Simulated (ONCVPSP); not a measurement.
**How hard is this Fr ONCV potential?**

| Quantity | Value |
| --- | --- |
| Element | Fr (Z = 87) |
| Generator | ONCVPSP 4.0.1 |
| Type | optimised norm-conserving Vanderbilt (ONCV) |
| Functional | PBE |
| Relativity | scalar-relativistic |
| Frozen core | [Rn] |
| Valence charge | 1 |
| Reference configuration | 7s1 |
| Partial waves | 7s: rc 3.85 bohr, ncon 4, nbas 7, qcut 1.4 1/bohr, 2 projectors, debl 2.3 Ha; p scattering state at 0.34 Ha: rc 3.75 bohr, ncon 4, nbas 7, qcut 2 1/bohr, 2 projectors, debl 0.4 Ha; d scattering state at 0.17 Ha: rc 3.25 bohr, ncon 5, nbas 9, qcut 2.9 1/bohr, 1 projector |
| Local potential | polynomial inside 2.60 bohr (lpopt 1, dvloc0 2 Ha) |
| Core correction | Teter function, fcfact 5.5, rcfact 1.8 |

In the d channel the program set the typed energies aside and used 0.050 Ha.

Question: For each optimised wave give the share of its norm inside rc, the residual kinetic energy above qcut (Ha) and the cutoffs (Ha) for errors of 10, 1, 0.1 and 0.01 mHa per electron.

Answer:

| wave | norm inside rc | residual KE | 10 mHa | 1 mHa | 0.1 mHa | 0.01 mHa |
| --- | --- | --- | --- | --- | --- | --- |
| 7s | 0.198 | 7.1e-04 | 0.3 | 0.9 | 2.5 | 5.7 |
| s projector 2 | 0.231 | 6.8e-01 | 6.1 | 9.8 | 11.4 | 13.0 |
| p projector 1 | 0.170 | 7.7e-03 | 1.4 | 8.6 | 11.3 | 16.1 |
| p projector 2 | 0.326 | 5.6e-03 | 1.8 | 10.1 | 14.3 | 19.5 |
| d projector 1 | 0.414 | 2.2e-05 | 1.9 | 2.7 | 3.7 | 9.4 |

The occupied waves need 0.9 Ha and 2.5 Ha for 1 and 0.1 mHa. The cutoffs count occupied waves only; projector 2 of the p channel, the hardest unoccupied one, needs 10 Ha at the loose tolerance. Note: ghosts flagged at negative energy: p at -12.0 eV; GHOST(+) flagged for s at 47.7 eV. A true bound ghost makes a file unfit for plane-wave use. 1 of 2 tests not solved or not reliable.

The ONCVPSP run behind this took 3.7 s on one thread (processor not recorded). Launch command: `oncvpsp.x < Fr.dat > Fr.out`.
